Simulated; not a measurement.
System: CH₄Cl, charge 0, doublet.
wB97X-D3(BJ)/def2-SVP geometry:
```xyz
6

C     -0.8625    -0.5403     0.1243
Cl     0.5547     0.3973    -0.2447
H     -0.8094    -0.9063     1.4374
H     -1.7854     0.0475     0.0513
H     -0.8865    -1.4948    -0.4149
H     -0.7742    -1.1586     2.3399
```
Charge 0, spin multiplicity 2.

Hartree-Fock and CCSD(T) correlation energies in hartree. UHF or UKS for unpaired electrons; spin-orbit terms are left out. Cores are frozen in correlated methods. No relativity. The UHF reference of CH4Cl (saddle point or complex, doublet) is spin-contaminated (<S^2> up to 0.04 over the pure value in the sets run).

```csv
basis,X,E(HF),"E(corr, CCSD(T))"
cc-pV(T+d)Z,3,-499.61050,-0.43687
cc-pV(Q+d)Z,4,-499.61710,-0.46677
cc-pV(5+d)Z,5,-499.61850,withheld
```

Question: Fit E(corr) = E∞ + A/X³ to X = 3 and 4, predict X = 5, and compare with the run.

Answer: A = (-0.43687 - (-0.46677))/(1/27 - 1/64) = 1.3964; E∞ = -0.46677 - A/64 = -0.48859; at X = 5, E∞ + A/125 = -0.47742. The run gave -0.47640, 1.02 mEh above the prediction. The same form on X = 4 and 5 gives E∞ = -0.48650, 2.09 mEh above the first estimate.
